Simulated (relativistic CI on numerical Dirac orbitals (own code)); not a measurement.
Computed by Dirac-Coulomb-Breit CI, separate exchange-only KLI orbitals for each configuration, model QED, unscaled Slater integrals (own radial code, finite nucleus).

The strongest absorption lines from the ground level of an ion, among the configurations computed and to levels below about 263 eV (vacuum wavelength in Å, gf): 55.870 (14), 56.676 (6.6), 58.029 (0.37), 58.137 (0.99), 62.182 (0.79), 70.170 (1.3), 70.198 (0.97), 71.706 (1.2).

(1) Which ion is it?
A. Rf35+
B. Bh36+
C. Cf27+
D. Rf33+

Results:

(1) D. Rf33+ has 71 electrons and the ground level 5s²5p⁶5d³ ⁴F3/2; the strongest line goes to 5s²5p⁶5d²5f ²F°5/2. The pattern of lines fixes the number of electrons, and along that sequence the line energies rise steadily with the charge (about as its square where n changes within one kind of shell, about linearly where n is kept but much faster in heavy ions where fine structure, which grows about as Z⁴, sets the gap, and irregularly where shells cross), which fixes Z. Configurations outside the model, such as inner-shell arrays, can give stronger lines. At this charge energies of transitions that change n are usually good to better than 1 %, and those within a shell (Δn = 0) to a few per cent. Terms inside the open d or f shell come out 10 to 20 % too wide with unscaled integrals.

LS names give the leading component of a level, which can be under half, so a name can repeat, a term be missing and a line seem to break the LS rules.

Run time: the run behind this took 2.6 s on one thread of Arm Neoverse V2. The host was shared with other jobs, which can slow a run.
